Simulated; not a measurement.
Input (wB97M-V/def2-TZVPD):

Input:
```yaml
crystal:
  periodic: [false, false, false]
  atoms:
    - {symbol: Bi, position_ang: [-0.24924664, 0.00000000, -0.00000000]}
    - {symbol: F, position_ang: [1.14930395, 0.00000000, 1.58850821]}
    - {symbol: F, position_ang: [1.14930395, 0.00000000, -1.58850821]}
basis:
  gaussian:
    orbitals: def2-TZVPD
hamiltonian:
  xc: {name: wB97M-V}
total_charge: -1
output: {forces: true}
```

End of the output:

```
248 factors; integrals over basis functions are off by at most 2.0e-5 eV
mean field: 0.62 GiB planned
mean field evaluation 1: about -11275.3559 eV, gradient 2.2e1 eV
mean field evaluation 2: about -11275.6078 eV, gradient 2.1e1 eV
mean field evaluation 4: about -11276.1806 eV, gradient 1.2e0 eV
mean field evaluation 8: about -11276.2496 eV, gradient 3.5e-2 eV
mean field evaluation 16: about -11276.2496 eV, gradient 9.8e-6 eV
mean field -11276.24960233 eV, -414.3945295691 hartree, gradient 9.6e-6 eV, S^2 0.000000; 0 other end points of the search recorded, 0 dependent functions left out
the calculation of the forces begins
reference -11276.24964696 eV, -414.3945312094 hartree; 21, 21 occupied and 115, 115 virtual orbitals, 819 factors
Total energy: -11276.24964696 eV, -414.3945312094 hartree
Atom 0 at    -0.249247     0.000000    -0.000000 Å, force     0.187838    -0.000000     0.000000 eV/Å
Atom 1 at     1.149304     0.000000     1.588508 Å, force    -0.093919     0.000000    -0.166694 eV/Å
Atom 2 at     1.149304     0.000000    -1.588508 Å, force    -0.093919     0.000000     0.166694 eV/Å
Dipole moment:    -0.810862    -0.000000     0.000000 e Å
```
